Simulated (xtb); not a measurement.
Species: C3H9N, SMILES `CCCN` (charge 0, multiplicity 1).

Give a relaxed geometry from xtb 6.7.1 with GFN2-xTB.

Several could match; the one computed here: the end point of this relaxation (other conformers can exist; outside a Z-matrix the atoms follow the SMILES, hydrogens last).
Z-matrix (Å, degrees):
```
C
H 1 1.0917
H 1 1.0938 2 107.71
C 1 1.5248 2 109.33 3 118.92
H 4 1.0876 1 110.46 2 -56.60
H 4 1.0882 5 108.45 1 -121.12
H 4 1.0887 5 107.90 6 -117.25
C 1 1.5374 2 108.41 3 -117.90
H 8 1.0936 1 109.38 2 -64.56
H 8 1.0942 9 107.95 1 -118.42
N 8 1.4511 9 107.42 10 -115.27
H 11 1.0143 8 110.28 9 -60.44
H 11 1.0151 12 107.66 8 120.14
```
